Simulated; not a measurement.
Reactions of C₃H₁₀B₂ (`BCB(C)C`).

Isolated molecules relaxed with PBE0-D4/def2-TZVP; ΔE leaves out vibrations. CCSD(T)/CBS adds triple-zeta CCSD(T) − MP2 to the extrapolated MP2 energy (def2 sets, frozen cores). This one scheme is used for every species. Double bonds are as drawn, so ΔE can hold a change between cis and trans. Elements past krypton have def2 core potentials. For Ge, I outer-core shells are correlated without core-valence functions, which leaves a few kJ/mol of doubt a bond. Scalar relativity is left out up to krypton. One conformer a species, not always the lowest. Close contacts that the SMILES don't draw, and that count in the energies: I···B 2.50 Å in `BCI`.

(1) Order these by ΔE at CCSD(T)/CBS, lowest first. (Best estimate.)
A. `BCB(C)C` + NH₃ → `CB(C)CN` + BH₃
B. `BCB(C)C` + `C/N=C/O` → `B/C=N/C` + `CB(C)CO`
C. `BCB(C)C` + HCl → `CB(C)CCl` + BH₃
D. `BCB(C)C` + CH₃NH₂ → `CNB(C)C` + `BC`
E. `BCB(C)C` + HI → `BCI` + `CBC`
F. `BCB(C)C` + GeH₄ → `C[B](C)[GeH3]` + `BC`
G. `BCB(C)C` + `NCS` → `BSCN` + `CB(C)C`
H. `BCB(C)C` + `BC=C` → `BC(B)=C` + `CB(C)C`

Largest T1 diagnostic: 0.013, for `BSCN`.

Results:

(1) D (-1.22 eV), G (-0.91 eV), H (+0.06 eV), F (+0.28 eV), E (+0.38 eV), C (+0.94 eV), B (+1.06 eV), A (+1.17 eV).

Wall-clock times of runs on species here (2 to 15 atoms): PBE0-D4/def2-TZVP relaxation (22 runs), 0.65 s to 1.7 min each; PBE0-D4/def2-TZVP vibrational analysis (19 runs), 1.5 s to 3.6 min each. They ran on 2 to 4 threads of various AMD EPYC, Arm Neoverse and Intel Xeon processors (where recorded). Some hosts were shared with other jobs. The program was a development build.
